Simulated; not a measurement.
Species: OV0 centre in C33OH36, charge 0, gas phase. Level: PBE-D3(BJ)/def2-SVP.  1 Ha = 627.51 kcal/mol.

| state | geometry | total energy (Ha) | <S²> |
|---|---|---|---|
| restricted singlet | restricted singlet | -1351.69623 | 0.00 |
| broken-symmetry singlet | restricted singlet | -1351.70414 | 0.80 |
| triplet | triplet | -1351.71608 | 2.02 |

### Question
How much does spin polarisation lower the singlet? Give singlet minus triplet from the broken-symmetry energy, then after Yamaguchi's approximate spin projection, and say which state lies lower.

### Answer
Restricted minus broken-symmetry singlet: 5.0 kcal/mol. Broken-symmetry singlet minus triplet: 7.49 kcal/mol. The projection scales this by <S²>T / (<S²>T − <S²>BS) = 2.02 / 1.22 = 1.66, which gives 12.4 kcal/mol, so the triplet lies lower at this level. The projection assumes that the triplet alone contaminates the singlet, and the two geometries differ; the broken-symmetry state wasn't relaxed, which puts the singlet too high.
